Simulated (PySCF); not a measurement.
**Bond curve of AcCl**

Set-up: basis Ac ANO-RCC-VDZP, Cl ANO-RCC-VDZP; spin-free X2C with a Gaussian nucleus; PySCF 2.14. Energies in eV from Ac (6d1 7s2) + Cl in their ground configurations at the same level. State: singlet, about 0.1 electrons in the 5f shell (Mulliken).

All columns are revPBE. A positive dipole means Ac(−)Cl(+).

```
R (Å)  E (eV)  μ (D)  Mulliken charge on Ac (basis-dependent)  HOMO (eV)  LUMO (eV)  Mayer bond order  ⟨S²⟩
2.271  -3.943  -1.93                                     0.19      -3.57      -2.17              1.48  0.00
2.377  -4.576  -2.35                                     0.23      -3.66      -2.30              1.38  0.00
2.482  -4.921  -2.81                                     0.28      -3.75      -2.42              1.28  0.00
2.562  -5.045  -3.17                                     0.31      -3.82      -2.52              1.22  0.00
2.641  -5.085  -3.54                                     0.34      -3.90      -2.62              1.16  0.00
2.720  -5.061  -3.92                                     0.37      -3.97      -2.71              1.11  0.00
2.826  -4.961  -4.46                                     0.40      -4.07      -2.83              1.05  0.00
2.958  -4.763  -5.14                                     0.44      -4.19      -2.98              0.98  0.00
3.116  -4.468  -5.97                                     0.49      -4.33      -3.15              0.91  0.00
3.328  -4.043  -7.10                                     0.53      -4.51      -3.35              0.84  0.00
```

A fit through these points gives, at Re = 2.648 Å, μ = -3.57 D and dμ/dR = -4.80 D/Å; the reduced mass is 30.3 u.

Problem. How strong is the fundamental in the double-harmonic approximation, I = 42.26·(dμ/dR)²/μred km/mol?

Solution. I = 42.26·(-4.80)²/30.3 = 32.1 km/mol at revPBE.

Spin–orbit coupling is left out, which matters for elements this heavy, above all for dissociation energies.
